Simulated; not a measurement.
Reactions of CH5ClOSi (`OC[SiH2]Cl`).

Computed with an electronic-structure code on PBE0-D4/def2-TZVP structures; ΔE is electronic, products minus reactants. CBS: MP2 limit from def2 TZ/QZ plus the TZ coupled-cluster correction, frozen cores. This one scheme is used for every species. DFT in def2-TZVPP. Elements past krypton have def2 core potentials. For As, Ge, Te outer-core shells are correlated without core-valence functions, which leaves a few kJ/mol of doubt a bond. Scalar relativity is left out up to krypton. Each species was taken in one conformer, which may not be the lowest.

| reaction | MP2/CBS(def2) (kcal/mol) | HF/CBS(def2) (kcal/mol) | r2SCAN-D4 (kcal/mol) | PBE0-D4 (kcal/mol) |
| --- | --- | --- | --- | --- |
| `OC[SiH2]Cl` + `O[SiH2]C[TeH]` → `OC[SiH2][SiH2]O` + `ClC[TeH]` | 52.1 | 49.3 | 48.5 | 46.4 |
| `OC[SiH2]Cl` + `[SiH3]S` → `[SiH3]SC[SiH2]Cl` + H₂O | -16.3 | -7.1 | -11.1 | -12.2 |
| `OC[SiH2]Cl` + H₂Te → `OC[SiH2][TeH]` + HCl | 8.6 | 13.5 | 10.4 | 9.0 |
| `OC[SiH2]Cl` + `N[SiH2][SiH3]` → `[SiH3][SiH2]N[SiH2]Cl` + CH₃OH | -21.4 | -21.8 | -19.4 | -19.2 |
| `OC[SiH2]Cl` + `[AsH3]` → `OC[AsH2]` + `[SiH3]Cl` | 6.2 | 5.7 | 7.3 | 7.3 |
| `OC[SiH2]Cl` + `F[SiH](F)Cl` → `F[Si](F)(Cl)[SiH2]Cl` + CH₃OH | 2.2 | 1.9 | 0.4 | -1.2 |
| `OC[SiH2]Cl` + NH₃ → `N[SiH2]CO` + HCl | 12.7 | 12.7 | 12.3 | 12.3 |
| `OC[SiH2]Cl` + `[NH2][GeH3]` → `[NH2][GeH2][SiH2]Cl` + CH₃OH | -4.4 | -4.2 | -4.6 | -5.8 |
| `OC[SiH2]Cl` + `BN` → `BN[SiH2]CO` + HCl | 15.1 | 14.7 | 15.7 | 15.7 |
| `OC[SiH2]Cl` + `BO` → `BOC[SiH2]Cl` + H₂O | -2.2 | -0.8 | -0.4 | -0.5 |

Question: Give the CCSD(T)/CBS values in the same order. (Estimate.)

Answer: the program gave: 49.0, -13.7, 9.3, -20.6, 6.5, 1.1, 12.0, -4.8, 14.2, -2.0 kcal/mol.

Largest T1 diagnostic: 0.014, for `BO`.

Wall times of runs on species here (2 to 13 atoms): PBE0-D4/def2-TZVPP single point (26 runs), 0.2 to 8 s each on 2 to 4 threads; CCSD(T)/def2-TZVPP single point (26 runs), 0.25 s to 8.8 min each on 2 to 4 threads, plus one NVIDIA H100 GPU for one of the runs. They ran on various AMD EPYC, Arm Neoverse and Intel Xeon processors (where recorded). Some hosts and some GPUs were shared with other jobs. The program was a development build.
